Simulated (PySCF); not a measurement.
4,4-difluorobuta-1,2-diene (C4H4F2), SMILES C(=C)=CC(F)F. Atoms are numbered in the order given.

```xyz
10

C      2.8005    -0.2535     0.0000
C      1.5700     0.1940     0.0000
C      0.3304     0.6257     0.0000
C     -0.8488    -0.2993     0.0000
F     -1.6287    -0.0581     1.0956
F     -1.6287    -0.0581    -1.0956
H      3.3347    -0.4449     0.9367
H      3.3347    -0.4449    -0.9367
H      0.0976     1.6971     0.0000
H     -0.5630    -1.3629     0.0000
```
Charge 0, spin multiplicity 1.

The structure is a stationary point at TPSSh-D3(BJ)/def2-SVP. One conformer was computed; it need not be the lowest.

Calculation: HF/def2-TZVP (PySCF).

ESP charges are fitted to the potential on shells at 1.4 to 2.0 van der Waals radii. Atomic charges (e):

```tsv
atom	IAO	Mulliken	ESP fit	Löwdin	meta-Löwdin
C1	-0.32	-0.26	-0.57	-0.18	-0.26
C2	0.06	?	0.16	-0.06	0.05
C3	-0.23	-0.19	-0.43	-0.15	-0.19
C4	0.56	?	0.58	-0.35	0.57
F5	-0.36	?	-0.28	0.09	-0.35
F6	-0.36	?	-0.28	0.09	-0.35
H7	0.17	0.16	0.25	0.14	0.14
H8	0.17	0.16	0.25	0.14	0.14
H9	0.17	?	0.25	0.16	0.14
H10	0.14	0.08	0.06	0.13	0.11
```

Some entries are withheld; supply them. (Estimate from the structure and the level; the computed values follow.)


- C2, Mulliken: -0.02
- C4, Mulliken: 0.46
- F5, Mulliken: -0.27
- F6, Mulliken: -0.27
- H9, Mulliken: 0.16

Computed Mayer and Wiberg (Löwdin basis) orders of the bonds:
| bond | Mayer | Wiberg |
|---|---|---|
| C1–C2 | 1.95 | 2.18 |
| C2–C3 | 1.91 | 2.02 |
| C3–C4 | 1.01 | 1.18 |
| C4–F5 | 0.97 | 1.64 |
| C4–F6 | 0.97 | 1.64 |
| C1–H7 | 0.95 | 0.88 |
| C1–H8 | 0.95 | 0.88 |
| C3–H9 | 0.94 | 0.82 |
| C4–H10 | 1.01 | 0.87 |
